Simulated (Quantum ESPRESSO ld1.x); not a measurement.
All-electron atom: Hf II in [Xe] 4f14 5d1 6s2.

All-electron calculation, scalar-relativistic Kohn-Sham, LDA (Slater exchange, Perdew-Zunger correlation), spin-unpolarised, spherical densities, point nucleus. Program: ld1.x of Quantum ESPRESSO 7.5.

Energy parts (hartree):
part                      energy
total                 -15068.958
kinetic                16509.092
electron-nucleus      -37161.350
Hartree                 5881.588
exchange-correlation    -298.289

Orbitals (lengths in bohr, moments of r in powers of bohr; r(max) is where P^2 peaks):
orbital  occ.  eigenvalue (hartree)   <1/r>  r(max)
1s          2              -2397.58   83.77   0.012
2s          2              -410.362   19.56   0.068
2p          6              -360.500   17.85   0.056
3s          2              -93.7472   7.233   0.192
3p          6              -78.8539   6.708   0.190
3d         10              -61.1971   6.349   0.154
4s          2              -19.1375   3.068   0.437
4p          6              -14.2494   2.793   0.458
4d         10              -7.93298   2.476   0.469
5s          2              -2.81342   1.177    1.01
5p          6              -1.65148  0.9816    1.16
4f         14              -0.97118   1.919   0.455
6s          2              -0.44434  0.4082    2.71
5d          1              -0.40237  0.6019    1.63

The highest occupied level is 5d at -10.949 eV. For comparison, the ionisation energy in NIST's Atomic Spectra Database is 14.61 eV (theoretical). In exact Kohn-Sham theory the highest level is minus the ionisation energy, but local and semilocal functionals leave it too shallow, through self-interaction and a potential that decays too fast; potentials with the right tail come closer. Summed over all electrons, <r^2> = 56.74 bohr^2, which gives a Langevin (diamagnetic) susceptibility term of -44.9 x 10^-6 cm^3/mol.

Beside tabulated values, note that spin-unpolarised runs miss the spin-polarisation part of the exchange energy of open shells.

Run time: the run behind this took 0.71 s of wall time on one thread (processor not recorded).
